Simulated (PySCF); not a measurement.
NMR parameters of ZrF4(dme)

ZrF4(dme), C4H10F4O2Zr.

Geometry:
```json
{"atom": "Zr1", "x (Å)": "-1.349", "y (Å)": "-1.348", "z (Å)": "-0.024"}
{"atom": "F2", "x (Å)": "-0.974", "y (Å)": "-0.939", "z (Å)": "1.844"}
{"atom": "F3", "x (Å)": "-0.913", "y (Å)": "-0.945", "z (Å)": "-1.880"}
{"atom": "O4", "x (Å)": "1.002", "y (Å)": "-0.962", "z (Å)": "0.006"}
{"atom": "C5", "x (Å)": "1.773", "y (Å)": "-1.492", "z (Å)": "-1.062"}
{"atom": "C6", "x (Å)": "1.311", "y (Å)": "0.371", "z (Å)": "0.389"}
{"atom": "C7", "x (Å)": "0.381", "y (Å)": "1.330", "z (Å)": "-0.326"}
{"atom": "O8", "x (Å)": "-0.966", "y (Å)": "1.014", "z (Å)": "-0.006"}
{"atom": "C9", "x (Å)": "-1.539", "y (Å)": "1.759", "z (Å)": "1.056"}
{"atom": "H10", "x (Å)": "2.837", "y (Å)": "-1.501", "z (Å)": "-0.778"}
{"atom": "H11", "x (Å)": "1.621", "y (Å)": "-0.922", "z (Å)": "-1.990"}
{"atom": "H12", "x (Å)": "1.430", "y (Å)": "-2.522", "z (Å)": "-1.219"}
{"atom": "H13", "x (Å)": "1.166", "y (Å)": "0.422", "z (Å)": "1.477"}
{"atom": "H14", "x (Å)": "2.365", "y (Å)": "0.594", "z (Å)": "0.159"}
{"atom": "H15", "x (Å)": "0.600", "y (Å)": "2.374", "z (Å)": "-0.052"}
{"atom": "H16", "x (Å)": "0.476", "y (Å)": "1.225", "z (Å)": "-1.417"}
{"atom": "H17", "x (Å)": "-1.544", "y (Å)": "2.829", "z (Å)": "0.795"}
{"atom": "H18", "x (Å)": "-1.003", "y (Å)": "1.592", "z (Å)": "2.002"}
{"atom": "H19", "x (Å)": "-2.573", "y (Å)": "1.408", "z (Å)": "1.167"}
{"atom": "F20", "x (Å)": "-3.239", "y (Å)": "-1.032", "z (Å)": "-0.014"}
{"atom": "F21", "x (Å)": "-1.049", "y (Å)": "-3.240", "z (Å)": "-0.056"}
```

GIAO calculations in PySCF on the PBE0-D3(BJ)/def2-SVP structure: isolated species, scalar relativity only through the core potential, equivalent atoms averaged; basis pcSseg-1 (def2-TZVP on Zr).

Question: Give the isotropic shieldings (ppm) with KT2, PBE0.

Answer: 
```csv
atoms,environment,KT2,PBE0
F20/F21,fluorine bonded to Zr,-5.0,33.5
F2/F3,fluorine bonded to Zr,43.7,83.9
O4/O8,"oxygen bonded to 2 C, Zr",285.3,302.0
C6/C7,"carbon bonded to C, O, 2 H",111.0,113.7
C5/C9,"carbon bonded to O, 3 H",121.4,123.4
H13/H14/H15/H16,"hydrogen on a carbon bonded to C, O",27.39,27.56
H10/H11/H12/H17/H18/H19,hydrogen on a carbon bonded to O,27.52,27.66
HOMO–LUMO gap (eV),–,5.87,8.47
```

Question: And the chemical shifts, against references computed in the same way?

Answer: 
```
                  atoms  nucleus, reference    KT2   PBE0
                F20/F21          ¹⁹F, CFCl3  143.5  143.8
                  F2/F3          ¹⁹F, CFCl3   94.9   93.4
                  O4/O8            ¹⁷O, H2O   45.4   32.6
                  C6/C7            ¹³C, TMS   72.2   70.7
                  C5/C9            ¹³C, TMS   61.9   61.0
        H13/H14/H15/H16             ¹H, TMS   3.79   3.70
H10/H11/H12/H17/H18/H19             ¹H, TMS   3.66   3.60
```

Question: Which part of the shielding of F20/F21 depends on the functional?

Answer: Diamagnetic: KT2 476, PBE0 475 ppm; paramagnetic: KT2 -481, PBE0 -441 ppm. The diamagnetic part, set mainly by inner electrons, hardly moves; the paramagnetic part goes with low-lying magnetically allowed excitations and carries the spread.

Zr is described by an effective core potential, so it has no shielding of its own here; spin–orbit effects on the atoms bonded to it, which can be large, are absent, and the values of these neighbours are rough. The averaged H atoms aren't alike in the static structure (σ from 26 to 28 ppm); the average presumes fast exchange among these sites. Unscaled 19F shifts against computed CFCl3 carry errors that often reach 10 to 50 ppm. Experimental scales use liquid or dissolved standards, which lie at an offset from isolated H2O (liquid H2O: subtract about 36 ppm).

Wall time of the runs with 21 atoms in the input: PBE0/pcSseg-1 Zr:def2-TZVP NMR shielding, 49 s; KT2/pcSseg-1 Zr:def2-TZVP NMR shielding, 49 s. They ran on 2 threads of AMD EPYC 7B13. The times give a sense of scale, and aren't a controlled comparison. The hosts were shared, so the times are rough.
